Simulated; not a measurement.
`C[Se][SiH2]F` + `O[SiH2]C[SiH](O)O` → `O[SiH](O)C[SiH2]F` + `C[Se][SiH2]O`  (redistribution)

Gas-phase electronic energies from the program, PBE0-D4/def2-TZVP geometries. CBS: MP2 limit from def2 TZ/QZ plus the TZ coupled-cluster correction, frozen cores. Functionals use def2-TZVPP. For Se outer-core shells are correlated without core-valence functions, which leaves a few kJ/mol of doubt a bond. Scalar relativity is left out up to krypton. Each species was taken in one conformer, which may not be the lowest.

`C[Se][SiH2]F`:

Cartesian coordinates in Å:
```
C 0.248 1.084 1.118
Se -1.382 0.209 0.463
Si -0.265 -1.032 -1.057
F -1.337 -1.912 -1.848
H 0.932 0.351 1.541
H 0.728 1.645 0.319
H -0.073 1.770 1.899
H 0.447 -0.169 -2.032
H 0.702 -1.947 -0.402
```

`O[SiH2]C[SiH](O)O`:

```xyz
14

O     1.701    0.696   -0.986
Si    0.221    1.457   -0.903
C    -0.990    0.142   -0.424
Si   -0.490   -0.902    1.044
O    -0.853   -2.444    0.601
O     1.092   -0.709    1.427
H     2.439    1.194   -1.340
H    -0.088    2.068   -2.227
H     0.262    2.552    0.105
H    -1.135   -0.533   -1.275
H    -1.959    0.611   -0.219
H    -1.230   -0.544    2.279
H    -0.633   -3.139    1.223
H     1.665   -0.448    0.695
```

`O[SiH](O)C[SiH2]F`:

```xyz
13

O     1.094   -1.077    1.502
Si   -0.430   -0.688    1.044
O    -1.059   -1.727   -0.065
C    -0.486    0.963    0.185
Si    0.499    1.009   -1.385
F     1.873    0.195   -1.130
H     1.774   -0.970    0.831
H    -1.209   -0.718    2.304
H    -1.112   -2.655    0.171
H    -0.116    1.730    0.873
H    -1.528    1.206   -0.053
H     0.900    2.385   -1.770
H    -0.202    0.346   -2.507
```

`C[Se][SiH2]O`:

Z-matrix (Å, degrees):
```
C
Se 1 1.959
H 1 1.088 2 109.8
H 1 1.088 2 110.2 3 -122.4
H 1 1.088 2 106.5 3 118.7
Si 2 2.251 1 96.6 3 59.9
O 6 1.649 2 110.4 1 -62.2
H 6 1.484 2 105.3 1 176.8
H 6 1.490 2 111.0 1 57.4
H 7 0.958 6 116.6 2 140.6
```

(1) Is it downhill or uphill in electronic energy at CCSD(T)/CBS, and by how much? (Estimate.)

(2) What do these levels give: PBE-D4, r2SCAN-D4, r2SCAN, CCSD/def2-TZVPP, HF/def2-QZVPP, HF/CBS(def2)? (Estimate.)

Largest T1 diagnostic among the species: 0.011.

## Answers

(1) The calculation gave: Downhill: ΔE = -9.1 kJ/mol.

(2) The calculation gave: PBE-D4 -8.7, r2SCAN-D4 -9.4, r2SCAN -9.4, CCSD/def2-TZVPP -9.4, HF/def2-QZVPP -11.6, HF/CBS(def2) -11.5 kJ/mol.

Wall times of runs on species here (9 to 14 atoms): PBE-D4/def2-TZVPP single point (4 runs), 2 to 14 s each on 2 to 4 threads, plus one NVIDIA H100 GPU for 2 of the runs; r2SCAN-D4/def2-TZVPP single point (4 runs), 2.9 to 14 s each on 2 to 4 threads, plus one NVIDIA H100 GPU for 2 of the runs; PBE0-D4/def2-TZVP relaxation (4 runs), 20 to 55 s each on 2 to 4 threads, plus one NVIDIA H100 GPU for 2 of the runs; PBE0-D4/def2-TZVP vibrational analysis, 1.9 min on 4 threads. They ran on various AMD EPYC and Arm Neoverse processors. The hosts and some GPUs were shared, and the program was a development build.
